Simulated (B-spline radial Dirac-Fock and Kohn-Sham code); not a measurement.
## Compton profile of Rn⁴⁷⁺

System: radon as Rn⁴⁷⁺, configuration [Kr] 4d3.

Model: the impulse approximation on configuration-average Dirac-Fock orbitals. Program: a radial finite-basis atomic code. pz is in atomic units of momentum; subshell profiles are per electron, for a selection of subshells; open shells are spread over both j values by their weights.

| pz | J total | J 1s1/2 | J 3s1/2 | J 4p3/2 | J 4d5/2 |
| --- | --- | --- | --- | --- | --- |
| 0 | 1.621 | 0.00824 | 0.0630 | 0.0746 | 0.0554 |
| 0.5 | 1.616 | 0.00823 | 0.0627 | 0.0746 | 0.0554 |
| 0.6 | 1.614 | 0.00823 | 0.0626 | 0.0746 | 0.0554 |
| 0.8 | 1.609 | 0.00823 | 0.0622 | 0.0746 | 0.0554 |
| 1 | 1.602 | 0.00823 | 0.0618 | 0.0745 | 0.0554 |
| 1.2 | 1.594 | 0.00823 | 0.0613 | 0.0744 | 0.0554 |
| 1.4 | 1.584 | 0.00823 | 0.0607 | 0.0742 | 0.0554 |
| 1.6 | 1.573 | 0.00823 | 0.0599 | 0.0739 | 0.0554 |
| 1.8 | 1.560 | 0.00823 | 0.0592 | 0.0735 | 0.0553 |
| 2 | 1.546 | 0.00822 | 0.0583 | 0.0729 | 0.0553 |
| 2.5 | 1.504 | 0.00822 | 0.0558 | 0.0708 | 0.0552 |
| 3 | 1.453 | 0.00821 | 0.0529 | 0.0676 | 0.0549 |
| 4 | 1.330 | 0.00819 | 0.0463 | 0.0574 | 0.0532 |
| 5 | 1.191 | 0.00817 | 0.0390 | 0.0440 | 0.0494 |
| 7 | 0.9256 | 0.00811 | 0.0250 | 0.0197 | 0.0353 |
| 10 | 0.6612 | 0.00797 | 0.0110 | 0.00760 | 0.0130 |
| 15 | 0.4103 | 0.00766 | 0.00510 | 0.00571 | 0.00334 |
| 20 | 0.2494 | 0.00725 | 0.00482 | 0.00174 | 0.00303 |
| 30 | 0.1042 | 0.00625 | 0.00181 | 0.000521 | 0.000988 |
| 40 | 0.05081 | 0.00516 | 0.000374 | 0.000396 | 0.000226 |
| 60 | 0.01671 | 0.00322 | 0.000159 | 9.59e-05 | 1.49e-05 |
| 100 | 0.003753 | 0.00114 | 7.33e-05 | 6.01e-06 | < 1e-6 |

J(0) = 1.621. The 4p3/2 subshell gives the largest part, 18 %.

Mean momentum ⟨p⟩ by subshell (a.u.): 1s1/2 98.3, 2s1/2 35.0, 2p1/2 45.7, 2p3/2 38.2, 3s1/2 17.9, 3p1/2 21.2, 3p3/2 19.0, 3d3/2 22.7, 3d5/2 22.0, 4s1/2 10.8, 4p1/2 12.0, 4p3/2 11.3, 4d3/2 12.7, 4d5/2 12.5.

Values without a named source are computed, but for edge energies of neutral atoms, which are taken from tables.
